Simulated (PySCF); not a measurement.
Identify the unknown among the candidates.

All candidates are C3H10Si2.

| technique | computed result |
| --- | --- |
| UV, first state | lowest singlet excitation: 6.58 eV (188 nm, f = 0.377) [TDDFT CAM-B3LYP/def2-SVPD] |
| Rotational structure | rotational constants A, B, C: 2.753, 2.594, 1.453 GHz [GFN2-xTB] |
| Triplet | lowest triplet excitation (Tamm–Dancoff): 4.22 eV [TDA CAM-B3LYP/def2-SVPD] |
| Dipole | 0.26 D [CAM-B3LYP/def2-SVPD] |
| Polarisability | 92.3 au [CAM-B3LYP/def2-SVPD] |

The electronic properties come from PySCF, for the isolated species, density fitting. Levels stand in brackets. The structure is a single GFN2-xTB conformer in the gas phase; no vibrational or solvent corrections.

Question: Which candidate is it?
A. `C=CC([SiH3])[SiH3]`
B. `C[SiH2]/C=C\[SiH3]`
C. `C[SiH]1C[SiH2]C1`
D. `CC1[SiH2]C[SiH2]1`

Answer: A. It is `C=CC([SiH3])[SiH3]`. Numbering: `[CH2:1]=[CH:2][CH:3]([SiH3:4])[SiH3:5]`. Its formula, C3H10Si2, gives 1 degree of unsaturation: 0 rings and 1 π bond in the structure found. The optimised geometry has point group Cs and is an asymmetric top.

The others, at the same levels:
- `CC1[SiH2]C[SiH2]1` fails: its computed lowest singlet excitation is 6.26 eV (198 nm, f = 0.006) (against 6.58 eV), lowest triplet excitation (Tamm–Dancoff) is 5.97 eV (against 4.22 eV) and static isotropic polarisability is 86.9 au (against 92.3 au).
- `C[SiH2]/C=C\[SiH3]` fails: its computed lowest singlet excitation is 5.74 eV (216 nm, f = 0.006) (against 6.58 eV), lowest triplet excitation (Tamm–Dancoff) is 3.99 eV (against 4.22 eV) and rotational constant A is 4.885 GHz (against 2.753 GHz).
- `C[SiH]1C[SiH2]C1` fails: its computed lowest triplet excitation (Tamm–Dancoff) is 6.42 eV (against 4.22 eV), static isotropic polarisability is 86.7 au (against 92.3 au) and rotational constant A is 5.608 GHz (against 2.753 GHz).

Each candidate is one conformer, not necessarily the lowest. The conformers computed, where there is a choice (atom-mapped SMILES and torsion angles):
- `[CH2:1]=[CH:2][CH:3]([SiH3:4])[SiH3:5]`: C1–C2–C3–Si4 118°
- `[CH3:1][SiH2:2]/[CH:3]=[CH:4]\[SiH3:5]`: C1–Si2–C3–C4 -85°

Time and hardware: 4 timed runs behind this (TDDFT CAM-B3LYP/def2-SVPD; inputs of 15 atoms) took 16 to 32 s of wall time each, on one thread (processor not recorded).
